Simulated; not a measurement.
All-electron atom: Dy I in [Xe] 4f(up 5.5, down 4.5) 6s2 (fractional occupations, a model configuration).

All-electron calculation, scalar-relativistic Kohn-Sham, r2SCAN, spin-polarised, spherical densities, finite nucleus; meta-GGA in the generalised Kohn-Sham scheme; Fermi nuclear charge, rms radius 5.2218 fm. Program: a radial shooting solver on a logarithmic mesh with Libxc functionals.

Energy parts (hartree):
part                       energy
total                 -12157.4134
kinetic                13114.6258
electron-nucleus      -29750.0698
Hartree                 4741.4659
exchange-correlation    -263.4353

Orbitals (lengths in bohr, moments of r in powers of bohr; r(90%) holds 90 % of the orbital's charge):
orbital  occ.  eigenvalue (hartree)      <r^2>      <r^4>  r(90%)
1s up       1             -1974.536  0.0006096  9.930e-07  0.0382
1s down     1             -1974.535  0.0006096  9.930e-07  0.0382
2s down     1             -329.6373   0.009518  0.0001560   0.139
2s up       1             -329.6373   0.009518  0.0001560   0.139
2p up       3             -292.3676   0.007710  0.0001177   0.129
2p down     3             -292.3675   0.007710  0.0001177   0.129
3s up       1             -73.69439    0.06269   0.005934   0.343
3s down     1             -73.67562    0.06267   0.005930   0.343
3p up       3             -62.19390    0.06303   0.006255   0.349
3p down     3             -62.17513    0.06301   0.006250   0.349
3d up       5             -47.39781    0.05285   0.004967   0.330
3d down     5             -47.38332    0.05283   0.004961   0.330
4s up       1             -14.75650     0.3171     0.1462   0.761
4s down     1             -14.71447     0.3171     0.1462   0.761
4p up       3             -10.95237     0.3587     0.1927   0.816
4p down     3             -10.91041     0.3588     0.1927   0.816
4d up       5              -5.74994     0.4319     0.3054   0.917
4d down     5              -5.70792     0.4323     0.3062   0.917
5s up       1              -1.86356      1.911      5.467    1.88
5s down     1              -1.84432      1.926      5.556    1.89
5p up       3              -0.97428      2.698      11.62    2.27
5p down     3              -0.96153      2.724      11.86    2.28
6s up       1              -0.14138      19.66      609.7    6.15
6s down     1              -0.13995      19.94      628.1    6.20
4f up     5.5              -0.12800      1.056      4.447    1.53
4f down   4.5              -0.09149      1.119      5.524    1.56

The highest occupied level is 4f down at -2.489 eV. The density falls to 0.001 e/bohr^3 at r = 5.21 bohr. The electron density at the nucleus is 7.773e+05 e/bohr^3 (large components only). Summed over all electrons, <r^2> = 78.76 bohr^2, which gives a Langevin (diamagnetic) susceptibility term of -62.4 x 10^-6 cm^3/mol. Spin moment in Bohr magnetons: 1.

Timing: the calculation behind this took 0.42 s on one thread (processor not recorded).
